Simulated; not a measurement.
All-electron atom: Fm3+ in [Rn] 5f10 6d1 (not the ground configuration). Calculated with a radial shooting solver on a logarithmic mesh with Libxc functionals: Dirac Kohn-Sham, PBE, spin-unpolarised, spherical densities, finite nucleus; open shells are shared between the two j in proportion to 2j + 1; Fermi nuclear charge, rms radius 5.89 fm (estimated from 0.836 A^(1/3) + 0.57 fm).

Spin-orbit splittings of the eigenvalues, e(l+1/2) - e(l-1/2), with zeta = 2 splitting/(2l+1) and mean radii in bohr:

2p: occ. 6; splitting (eV) 5846; zeta (eV) 3897; <r> j=l-1/2 0.03950; <r> j=l+1/2 0.05089
3p: occ. 6; splitting (eV) 1376; zeta (eV) 917.4; <r> j=l-1/2 0.1208; <r> j=l+1/2 0.1412
3d: occ. 10; splitting (eV) 264.4; zeta (eV) 105.8; <r> j=l-1/2 0.1211; <r> j=l+1/2 0.1270
4p: occ. 6; splitting (eV) 373.6; zeta (eV) 249.1; <r> j=l-1/2 0.2760; <r> j=l+1/2 0.3147
4d: occ. 10; splitting (eV) 66.34; zeta (eV) 26.53; <r> j=l-1/2 0.3084; <r> j=l+1/2 0.3195
4f: occ. 14; splitting (eV) 18.43; zeta (eV) 5.265; <r> j=l-1/2 0.3022; <r> j=l+1/2 0.3075
5p: occ. 6; splitting (eV) 96.94; zeta (eV) 64.63; <r> j=l-1/2 0.5838; <r> j=l+1/2 0.6646
5d: occ. 10; splitting (eV) 14.43; zeta (eV) 5.772; <r> j=l-1/2 0.7250; <r> j=l+1/2 0.7522
5f: occ. 10; splitting (eV) 2.187; zeta (eV) 0.6247; <r> j=l-1/2 1.020; <r> j=l+1/2 1.048
6p: occ. 6; splitting (eV) 16.40; zeta (eV) 10.94; <r> j=l-1/2 1.353; <r> j=l+1/2 1.591
6d: occ. 1; splitting (eV) 1.269; zeta (eV) 0.5076; <r> j=l-1/2 2.179; <r> j=l+1/2 2.279

The calculation behind this needed 0.23 s on one thread (processor not recorded).
